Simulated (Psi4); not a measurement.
F₃In, triplet, geometry from GFN2-xTB (such geometries of metal compounds can be far from the true shape) (a higher spin typed on purpose: for a closed-shell molecule this is an excited state) (core potentials on In).

Here is a job for Psi4.
```
memory 2 GB

molecule mol {
0 3
In   -0.000000   -0.000000   -0.000000
F    -1.990798   -1.210996    0.035394
F     0.017942    2.189572   -0.797805
F     1.972855   -0.978576    0.762411
}

set {
  basis def2-svp
  reference uks
}

energy('b3lyp')
print_variables()
```

What does this run give for the nuclear repulsion energy, <S^2>, dipole moment, number of basis functions, total energy?


- nuclear repulsion energy = 160.6057 Eh
- <S^2> = 2.012
- dipole moment = 0.00 D
- number of basis functions = 68
- total energy = -489.3579 Eh

These values belong to the state on which the SCF converged, which isn't shown to be the lowest.
